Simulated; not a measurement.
Os V, 72 electrons, occupied as [Kr] 4d10 4f14 5s1 5p6 5d5 (not the ground configuration). Calculated with a radial shooting solver on a logarithmic mesh with Libxc functionals: Dirac Kohn-Sham, B86b exchange with PBE correlation, spin-unpolarised, spherical densities, finite nucleus; open shells fill j = l - 1/2 first; Fermi nuclear charge, rms radius 5.4126 fm.

Normalised radial functions P(r) = r R(r) (large component), r in bohr:

r	4f5/2	5p3/2	5d3/2
0.003425	0.0000	0.0119	0.0003
0.004605	0.0000	0.0200	0.0006
0.006191	0.0000	0.0332	0.0012
0.008391	0.0001	0.0546	0.0026
0.01128	0.0002	0.0859	0.0054
0.01529	0.0005	0.1311	0.0112
0.02056	0.0015	0.1861	0.0225
0.02764	0.0042	0.2423	0.0437
0.03745	0.0116	0.2759	0.0818
0.05036	0.0298	0.2447	0.1395
0.06825	0.0737	0.1053	0.2159
0.09176	0.1646	-0.1282	0.2814
0.1234	0.3339	-0.3481	0.2833
0.1672	0.6102	-0.3492	0.1516
0.2248	0.9502	-0.0127	-0.1113
0.3046	1.2609	0.4546	-0.3810
0.4096	1.3765	0.5417	-0.4158
0.5507	1.2335	0.0379	-0.1115
0.7463	0.8939	-0.7123	0.4054
1.003	0.5258	-1.0840	0.8128
1.36	0.2347	-0.8977	0.9080
1.828	0.0780	-0.4670	0.6970
2.458	0.0172	-0.1486	0.3747
3.331	0.0020	-0.0245	0.1270
4.479	0.0001	-0.0019	0.0248
6.07	0.0000	0.0000	0.0021
8.161	0.0000	0.0000	0.0001

4f5/2: eigenvalue -103.33 eV, 0 radial nodes, <r> = 0.549 bohr, 90 % of the charge inside 0.893 bohr. 5p3/2: eigenvalue -94.379 eV, 3 radial nodes at r = 0.0788, 0.227, 0.559 bohr, <r> = 1.17 bohr, 90 % of the charge inside 1.69 bohr. 5d3/2: eigenvalue -50.451 eV, 2 radial nodes at r = 0.201, 0.591 bohr, <r> = 1.49 bohr, 90 % of the charge inside 2.23 bohr.

Run time: the calculation behind this took 0.25 s of wall time on one thread (processor not recorded).
